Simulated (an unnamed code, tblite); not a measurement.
Cost and result up the ladder for (NMe2)2Ti(OSiH2)2O (C4H16N2O3Si2Ti) (28 atoms). The state is a singlet with charge 0. Geometry: PBE-D4/def2-SVP.

```xyz
28

Ti   -0.0636   -0.0909    0.1040
N    -0.0655    1.0755   -1.3959
C     1.0351    1.7870   -2.0065
C    -1.3418    1.2977   -2.0480
N     1.7165   -0.1761    0.7370
C     2.6557   -1.1793    0.2771
C     2.2170    0.7059    1.7723
O    -1.2675    0.5009    1.3688
Si   -2.6756   -0.1670    1.9868
O    -2.9138   -1.6791    1.2942
Si   -2.1168   -2.5723    0.1149
O    -0.7509   -1.7335   -0.3755
H     1.1799    1.4920   -3.0756
H     1.9785    1.5796   -1.4645
H     0.8707    2.8932   -2.0003
H    -1.3279    0.9702   -3.1164
H    -2.1518    0.7300   -1.5418
H    -1.6364    2.3759   -2.0324
H     2.1835   -1.8365   -0.4828
H     3.0099   -1.8316    1.1119
H     3.5605   -0.7164   -0.1870
H     2.5478    0.1403    2.6773
H     3.0920    1.3038    1.4185
H     1.4279    1.4176    2.0937
H    -3.8485    0.7053    1.6440
H    -2.5497   -0.3352    3.4723
H    -3.0462   -2.7628   -1.0487
H    -1.7192   -3.8942    0.7027
```

The unnamed code on 2 threads of AMD EPYC 7R13 on a shared host and a share (18 GiB) of an NVIDIA H100 80GB HBM3; xTB runs through tblite on one thread. Times are rough, summed over both states, and most runs start from the orbitals of an earlier one. PBE0-D4/def2-TZVP serves as the yardstick here, not as an exact answer. The other state is a triplet.

The xTB rows come from tblite. Single mean-field runs in def2-TZVP are fitted with def2-universal-jkfit. HOMO above LUMO, or a gap near zero within one spin, warns that the state may not be the lowest or that an electron is smeared out.

xTB has no spin-polarisation term.

| level | functions | wall time |
| --- | --- | --- |
| GFN2-xTB | 79 | – |
| GFN1-xTB | 95 | – |
| PBE-D4/def2-TZVP (with forces) | 494 | 11 s |
| r2SCAN-D4/def2-TZVP | 494 | 11 s |
| PBE0-D4/def2-TZVP | 494 | 12 s |

Problem. Estimate what each level gives for the vertical triplet (eV).

Solution. 
```json
{"level": "GFN2-xTB", "vertical triplet (eV)": "2.96", "difference from PBE0-D4/def2-TZVP (eV)": "-0.25", "remarks": "–"}
{"level": "GFN1-xTB", "vertical triplet (eV)": "2.21", "difference from PBE0-D4/def2-TZVP (eV)": "-1.00", "remarks": "–"}
{"level": "PBE-D4/def2-TZVP (with forces)", "vertical triplet (eV)": "3.42", "difference from PBE0-D4/def2-TZVP (eV)": "0.20", "remarks": "gap within one spin near zero (triplet)"}
{"level": "r2SCAN-D4/def2-TZVP", "vertical triplet (eV)": "3.35", "difference from PBE0-D4/def2-TZVP (eV)": "0.14", "remarks": "gap within one spin near zero (triplet)"}
{"level": "PBE0-D4/def2-TZVP", "vertical triplet (eV)": "3.21", "difference from PBE0-D4/def2-TZVP (eV)": "0.00", "remarks": "–"}
```
